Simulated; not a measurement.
The oxygen ion O1.5+, configuration [He] 2s2 2p(up 2, down 0.5) (fractional occupations, a model configuration).

All-electron calculation, non-relativistic Kohn-Sham, r2SCAN, spin-polarised, spherical densities, point nucleus; meta-GGA in the generalised Kohn-Sham scheme. Program: a radial shooting solver on a logarithmic mesh with Libxc functionals.

Energy parts (eV):
part                     energy
total                 -2010.077
kinetic                2005.595
electron-nucleus      -4605.428
Hartree                 797.440
exchange-correlation   -207.683

Orbitals (lengths in bohr, moments of r in powers of bohr):
orbital  occ.  eigenvalue (eV)  <1/r>     <r^4>
1s up       1        -550.7549  7.624  0.007625
1s down     1        -549.1876  7.642  0.007464
2s up       1         -51.6513  1.387     3.106
2s down     1         -47.5610  1.347     3.487
2p up       2         -35.3942  1.271     3.885
2p down   0.5         -31.0263  1.228     4.788

The highest occupied level is 2p down at -31.026 eV. Virial ratio -V/T = 2.00223. Summed over all electrons, <r^2> = 6.205 bohr^2, which gives a Langevin (diamagnetic) susceptibility term of -4.91 x 10^-6 cm^3/mol.

Timing: the run behind this took 0.09 s on one thread (processor not recorded).
